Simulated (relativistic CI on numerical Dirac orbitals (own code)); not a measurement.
Forbidden lines of Cn LXXXI

Computed by Dirac-Coulomb-Breit CI, KLI orbitals optimised for each configuration, model QED, unscaled Slater integrals (own radial code, finite nucleus).

CI space (outside the closed core [Ar] 3d10): 4s2 4p2, 4s2 4p 4d, 4s 4p3, 4s2 4d2, 4s2 4p 4f, 4p4, 4s 4p2 4d, 4s2 4f2, 4s 4p2 4f, 4s2 4d 4f, 4p2 4d2, 4s 4p 4d2, 4p2 4f2, 4p3 4d, 4s 4p 4d 4f, 4p3 4f, 4s2 4d 5s, 4s2 4p 5s, 4s 4p 4f2, 4s2 4f 5s, 4p2 4d 4f, 4s2 4p 5p, 4s 4p 4d 5s, 4p3 5s, 4s2 4p 5d, 4s 4p2 5s, 4s 4p 4f 5s, 4s2 4p 5f, 4s2 4p 5g, 4s2 5s2, 4p2 4d 5s, 4s 4p2 5p, 4p2 4f 5s, 4s2 4p 6s, 4s 4p2 5d, 4s 4p2 5f. Levels of other configurations are missing.

```
λ vac (nm)                Lower                   Upper  Type   A (s⁻¹)        gf  Branching (%)
   0.70734     4s2 4p2 3P_0 [1]     4s2 4p 4f 3F_2 [15]    E2  3.44e+10  1.29e-03            2.2
   0.83599  4s 4p2 4d 3D_2 [11]      4p2 4d2 3P_0 [136]    E2  3.43e+10  3.60e-04            5.4
   0.84605  4s 4p2 4d 3D_2 [11]      4p2 4d2 3F_2 [128]    E2  2.24e+10  1.20e-03            3.9
   0.84723     4s2 4p2 3P_0 [1]     4s 4p2 4d 3D_2 [11]    E2  1.11e+10  5.96e-04            5.1
   0.85338     4s2 4p2 1D_2 [3]     4s 4p2 4d 3G_4 [43]    E2  9.45e+09  9.29e-04            4.4
   0.86026  4s2 4p 4f 3G_3 [14]  4s 4p 4d 4f 3I_5 [186]    E2  9.04e+09  1.10e-03            4.4
    1.2682     4s2 4p2 3P_1 [2]       4s2 4p2 1S_0 [19]    M1  7.09e+09  1.71e-04           30.9
    1.2772     4s2 4p2 1D_2 [3]       4s2 4p2 1S_0 [19]    E2  3.45e+09  8.43e-05           15.0
    1.2895     4s2 4p2 3P_1 [2]       4s2 4p2 3P_2 [18]    E2  1.05e+09  1.31e-04            2.1
    1.2895     4s2 4p2 3P_1 [2]       4s2 4p2 3P_2 [18]    M1  3.40e+09  4.24e-04            6.9
    1.2987     4s2 4p2 3P_0 [1]        4s2 4p2 1D_2 [3]    E2  1.28e+09  1.62e-04          100.0
    1.2988     4s2 4p2 1D_2 [3]       4s2 4p2 3P_2 [18]    E2  2.33e+09  2.94e-04            4.7
    1.2988     4s2 4p2 1D_2 [3]       4s2 4p2 3P_2 [18]    M1  3.39e+09  4.28e-04            6.9
    1.3082     4s2 4p2 3P_0 [1]        4s2 4p2 3P_1 [2]    M1  4.45e+09  3.42e-04          100.0
    1.3191  4s2 4p 4d 3P°_2 [8]    4s2 4p 4d 3F°_4 [36]    E2  9.31e+08  2.19e-04            7.2
    1.3225  4s2 4p 4d 3F°_3 [9]    4s2 4p 4d 3F°_4 [36]    E2  5.08e+08  1.20e-04            3.9
    1.3225  4s2 4p 4d 3F°_3 [9]    4s2 4p 4d 3F°_4 [36]    M1  3.37e+09  7.96e-04           26.1
    1.3309  4s 4p2 4d 3D_3 [12]     4s 4p2 4d 3G_5 [57]    E2  1.15e+09  3.37e-04            2.2
```

Terms are leading LS components. Brackets give the number of a level in order of energy, since labels repeat. The list gives strong lines, with weight on those to low levels, among the lowest 400 of 1751 levels, so that lines to higher ones, which can be the strongest, are missing. Levels whose partners in the same complex of configurations lie outside the list can be far off, and so can their lines. Rates are taken at the computed energies, electric ones in the length gauge.

At this charge energies of transitions that change n are usually good to better than 1 %, and those within a shell (Δn = 0) to a few per cent.

LS names give the leading component of a level, which can be under half, so a name can repeat, a term be missing and a line seem to break the LS rules.

The calculation behind this took 3.6 s of wall time on one thread (processor not recorded).
